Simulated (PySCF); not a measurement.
Here is a job for PySCF.
```python
from pyscf import gto, scf

mol = gto.Mole()
mol.atom = '''
    O     1.427181   -0.127893    0.470293
    P     0.199306    0.021675   -0.314838
    O    -0.899245   -1.162206    0.032029
    O    -0.648013    1.332485    0.101491
    H    -0.493336   -2.020942    0.152005
    H    -1.535643    1.356721   -0.259933
'''
mol.basis = '6-31g*'
mol.charge = 0
mol.spin = 1
mol.verbose = 5
mol.build()

mf = scf.UHF(mol)
mf.kernel()
```

### Question
What does this run give for the Mulliken (on the basis functions themselves) charges in atom order, <S^2>, nuclear repulsion energy, number of basis functions?

### Answer

* **Mulliken (on the basis functions themselves) charges in atom order**: O1 -0.67, P2 1.34, O3 -0.86, O4 -0.81, H5 0.50, H6 0.50
* **<S^2>**: 0.768
* **nuclear repulsion energy**: 182.8091 Eh
* **number of basis functions**: 64

These values belong to the state on which the SCF converged, which isn't shown to be the lowest.
